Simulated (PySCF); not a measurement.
Lowest empty level (eV) of eight silicon and germanium compounds: PBE beside CAM-B3LYP, computed with PySCF for isolated molecules in the bases named; differences from unrounded values. The eight are the first of their class met in an unordered collection, after screening for sound electronic states; none was chosen by its value. Each molecule has one DFT geometry for both levels.

```tsv
molecule	basis	CAM-B3LYP	PBE	difference
C2H5FO2Si, SMILES F[Si@@H](C)C(O)=O	def2-TZVP	0.29	-1.92	-2.21
Ge(H)3(OSiH3) (GeH6OSi), SMILES [SiH3][O][GeH3]	def2-TZVPD	0.39	-1.33	-1.72
Si(H)(F)(Cl)(OMe) (CH4ClFOSi), SMILES CO[SiH](F)Cl	def2-TZVP	1.64	-0.20	-1.84
FH7OSi3, SMILES O[Si@@H](F)[SiH2][SiH3]	def2-TZVP	0.52	-1.31	-1.83
CH8O2Si2, SMILES C[Si](O)(O)[SiH3]	def2-TZVP	1.18	-0.63	-1.81
CH₈FNOSi₂, SMILES O[SiH2]N[SiH2]CF	def2-TZVP	1.07	-0.76	-1.82
CH6O2SSi, SMILES C[Si](O)(O)S	def2-TZVP	1.06	-0.68	-1.74
FGeH5OSi, SMILES F[SiH2][O][GeH3]	def2-TZVP	0.87	-1.02	-1.89
```

PBE lies below CAM-B3LYP in 8 and above it in 0 of the eight; the mean signed difference is -1.86 and the largest -2.21 eV.
